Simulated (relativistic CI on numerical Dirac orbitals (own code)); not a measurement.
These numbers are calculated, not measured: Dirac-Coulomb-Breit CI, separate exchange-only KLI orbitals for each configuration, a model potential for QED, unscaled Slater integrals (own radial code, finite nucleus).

CI space (outside the closed core 1s2): 2s²2p³, 2s2p⁴, 2p⁵, 2s²2p²3s, 2p⁴3s, 2s²2p²3p, 2p⁴3p, 2s²2p²3d, 2p⁴3d, 2s2p³3s, 2s2p³3p, 2s2p³3d, 2s²2p²4s, 2s²2p²4p, 2s²2p²4d, 2s²2p²4f, 2s²2p3s², 2s²2p3s3p, 2s²2p3s3d, 2s²2p²5s, 2s2p³4s, 2s²2p3p², 2s²2p²5p, 2s²2p²5d, 2s²2p²5f, 2s²2p²5g, 2s2p³4p, 2s²2p3p3d, 2s2p³4d, 2s2p³4f, 2s2p²3s², 2s²2p3d², 2s2p²3s3p, 2s2p²3s3d, 2s2p²3p², 2s2p²3p3d. Levels of other configurations are missing.

At this charge energies of transitions that change n are usually good to better than 1 %, and those within a shell (Δn = 0) to a few per cent.

Outline of the computed level scheme of Rn LXXX. Lowest level of each configuration: 2s²2p³ ²P°3/2 at 0.0 eV; 2s2p⁴ ⁴P5/2 at 3281.3 eV; 2p⁵ ²P°3/2 at 6783.1 eV; 2s²2p²3s ⁴P1/2 at 11858.9 eV; 2s²2p²3p ²P°1/2 at 11994.2 eV; 2s²2p²3d ²D3/2 at 12953.2 eV; 2s2p³3s ⁴P°5/2 at 15115.2 eV; 2s2p³3p ²D5/2 at 15262.1 eV.

Some strong electric-dipole decays among the lowest 45 levels: 2s²2p²3d ²D5/2 → 2s²2p³ ²P°3/2 (2.8e+15 s⁻¹); 2s2p³3p ²P1/2 → 2s²2p³ ²P°3/2 (1.0e+15 s⁻¹); 2s2p³3p ²D5/2 → 2s²2p³ ²P°3/2 (1.0e+15 s⁻¹); 2s2p³3p ²D3/2 → 2s²2p³ ²P°3/2 (6.4e+14 s⁻¹); 2s²2p²3d ⁴F3/2 → 2s²2p³ ²P°3/2 (5.1e+14 s⁻¹); 2s²2p²3s ⁴P1/2 → 2s²2p³ ²P°3/2 (5.1e+14 s⁻¹); 2s²2p²3d ²D3/2 → 2s²2p³ ²P°3/2 (4.8e+14 s⁻¹); 2s²2p²3s ²P1/2 → 2s²2p³ ⁴S°3/2 (4.2e+14 s⁻¹).

LS names give the leading component of a level, which can be under half, so a name can repeat, a term be missing and a line seem to break the LS rules.

Cost: the calculation behind this took 4 s on one thread (processor not recorded).
